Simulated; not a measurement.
Input (CCSD(T)/aug-cc-pVDZ):

Input:
```yaml
crystal:
  periodic: [false, false, false]
  atoms:
    - {symbol: F, position_ang: [-1.12968485, -0.21998396, 0.01408414]}
    - {symbol: C, position_ang: [-0.02344835, 0.49606341, 0.02044072]}
    - {symbol: F, position_ang: [1.14531708, -0.11072499, -0.02771129]}
basis:
  gaussian:
    orbitals: aug-cc-pVDZ
magnetization: {spin_polarized: true, initial_magnetization: 2}
correlation: {method: ccsd_t, electrons: outside_noble_gas}
output: {forces: true}
```

Output:

```
Functional definition: HF
integrals: 0.07 GiB planned
658 factors; integrals over basis functions are off by at most 4.1e-4 eV
mean field: 0.14 GiB planned
mean field evaluation 1: about -6437.0162 eV, gradient 1.8e1 eV
mean field evaluation 2: about -6437.0175 eV, gradient 1.8e1 eV
mean field evaluation 4: about -6439.1112 eV, gradient 3.7e0 eV
mean field evaluation 8: about -6439.3057 eV, gradient 2.4e-1 eV
mean field evaluation 16: about -6439.2564 eV, gradient 1.6e0 eV
mean field -6439.30662771 eV, -236.6401538497 hartree, gradient 1.1e-6 eV, S^2 2.007446; 0 other end points of the search recorded, 0 dependent functions left out
3 core orbitals not correlated
reference -6439.30662771 eV, -236.6401538497 hartree; 10, 8 occupied and 56, 58 virtual orbitals, 658 factors
densities: 0.43 GiB planned
second order -13.28360082 eV of doubles, -0.00000000 eV of singles
coupled cluster: 0.32 GiB planned
cycle   1  -13.17755230 eV  change    1.1e-1 eV  update   9.2e-2
cycle   2  -13.50234863 eV  change   -3.2e-1 eV  update   2.7e-2
cycle   3  -13.59914316 eV  change   -9.7e-2 eV  update   1.7e-2
cycle   4  -13.59323533 eV  change    5.9e-3 eV  update   5.2e-3
cycle   5  -13.59191801 eV  change    1.3e-3 eV  update   2.5e-3
cycle   6  -13.59379245 eV  change   -1.9e-3 eV  update   7.7e-4
cycle   7  -13.59388449 eV  change   -9.2e-5 eV  update   3.2e-4
cycle   8  -13.59381996 eV  change    6.5e-5 eV  update   1.2e-4
cycle   9  -13.59384654 eV  change   -2.7e-5 eV  update   4.4e-5
cycle  10  -13.59382961 eV  change    1.7e-5 eV  update   1.5e-5
cycle  11  -13.59383742 eV  change   -7.8e-6 eV  update   5.7e-6
cycle  12  -13.59384084 eV  change   -3.4e-6 eV  update   2.0e-6
perturbative correction -0.35884024 eV, -0.0131871357 hartree
the calculation of the forces begins
Total energy: -6453.25930880 eV, -237.1529054221 hartree
Atom 0 at    -1.129685    -0.219984     0.014084 Å, force    -0.823137    -0.556505    -0.005684 eV/Å
Atom 1 at    -0.023448     0.496063     0.020441 Å, force    -0.048763     1.031604     0.042508 eV/Å
Atom 2 at     1.145317    -0.110725    -0.027711 Å, force     0.871899    -0.475099    -0.036824 eV/Å
Dipole moment:    -0.004337     0.091745     0.003780 e Å
```

This is an excited triplet: at this geometry the singlet lies 2.05 eV lower at RI-MP2/CBS(aug-cc-pVTZ,aug-cc-pVQZ)+[CCSD(T)-MP2]/aug-cc-pVTZ.
